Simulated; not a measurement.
Program: an electronic-structure code. Geometries: PBE0-D4/def2-TZVP. ΔE: electronic, gas phase. CBS: MP2 limit from def2 TZ/QZ plus the TZ coupled-cluster correction, frozen cores. This one scheme is used for every species. DFT in def2-TZVPP. Each species was taken in one conformer, which may not be the lowest.

Consider the ligand exchange at the Si–O bond: `CO[SiH](F)Cl` + NH₃ → `N[SiH](F)Cl` + CH₃OH.

```json
{"level": "PBE0-D4", "ΔE (kJ/mol)": "44.5"}
{"level": "r2SCAN0-D4", "ΔE (kJ/mol)": "48.0"}
{"level": "ωB97M-V", "ΔE (kJ/mol)": "47.6"}
{"level": "CCSD/CBS(def2)", "ΔE (kJ/mol)": "48.8"}
```

(1) What does CCSD(T)/CBS give? (An estimate is asked.)

Largest T1 diagnostic among the species: 0.011.

Results:

(1) The program gave: +49.3 kJ/mol. The listed levels differ from it by -4.8, -1.3, -1.7, -0.5 kJ/mol.

The D4 term adds +3.4 kJ/mol with B3LYP and +2.1 kJ/mol with PBE0; it sums over pairs of atoms, weighted by their polarisabilities, and B3LYP, whose exchange is more repulsive, gets the larger term. Leaving LDA and LC-ωPBE aside and taking each functional with its dispersion term where it has one, the values, not all of them listed here, spread over 6.8 kJ/mol, from HSE06-D4 to BHLYP-D4.

CCSD(T)/CBS has its own doubt, a few kJ/mol and more with outer-core shells, so smaller differences from it don't rank the levels.

B3LYP here is the variant with VWN-RPA as its local correlation; programs differ in this.

Wall times of runs on species here (4 to 9 atoms): LC-wPBE/def2-TZVPP single point (2 runs), 0.75 to 1.1 s each; r2SCAN0-D4/def2-TZVPP single point (4 runs), 0.86 to 9 s each; wB97M-V/def2-TZVPP single point (4 runs), 1.9 to 18 s each; PBE0-D4/def2-TZVP vibrational analysis (4 runs), 7.5 s to 2.3 min each. They ran on 2 to 4 threads of AMD EPYC 7R13 or Intel Xeon 6975P-C (where recorded). Some hosts were shared, so the times are rough. The program was a development build.
